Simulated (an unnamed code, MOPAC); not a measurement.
Molecule: PbCl, net charge 0, doublet state. SMILES: [Cl][Pb]
Geometry from a B3LYP-D3(BJ)/def2-TZVP (unnamed code) optimisation:
```xyz
2

Pb     0.0000     0.0000    -0.4277
Cl     0.0000     0.0000     2.0631
```
Charge 0, spin multiplicity 2.

Wanted: vertical ionisation energy to the singlet, in eV. Set-up: six Cartesian d functions in 6-31G* and its kin unless marked 5d; spin-orbit terms left out; def2 sets with scalar-relativistic core potentials past Kr; PM7 with its own dispersion and hydrogen-bond terms; LANL2DZ with its own core potentials from Na on; each state is the SCF solution reached for its charge and spin; UHF or UKS for open shells. Ab initio and DFT rows: single points at B3LYP-D3(BJ) geometries (unnamed code). Semi-empirical rows: differences of heats of formation at the shared geometry for vertical values. The spin state of an ion or metal species was assumed, not searched.

```csv
species,coefficient,"E at B3LYP/6-31G* with LANL2DZ past Ar (unnamed code), Eh","E at PBE0/def2-TZVPD (unnamed code), Eh","heat of formation at PM7 (MOPAC), kcal/mol"
"charge 1, singlet",+1,-463.43679,-652.71791,178.90
"charge 0, doublet",-1,-463.69765,-652.97471,6.16
```

 1 Eh = 27.2114 eV and 1 eV = 23.0605 kcal/mol.

Task: Compute it at each level from the table.

Result: 
- B3LYP/6-31G* with LANL2DZ past Ar: the sum of coefficient times E is 0.26086 Eh, or 7.098 eV. Result: 7.10 eV.
- PBE0/def2-TZVPD: the sum of coefficient times E is 0.25680 Eh, or 6.988 eV. Result: 6.99 eV.
- PM7: the sum of coefficient times heat of formation is 172.74 kcal/mol, or 7.49 eV.
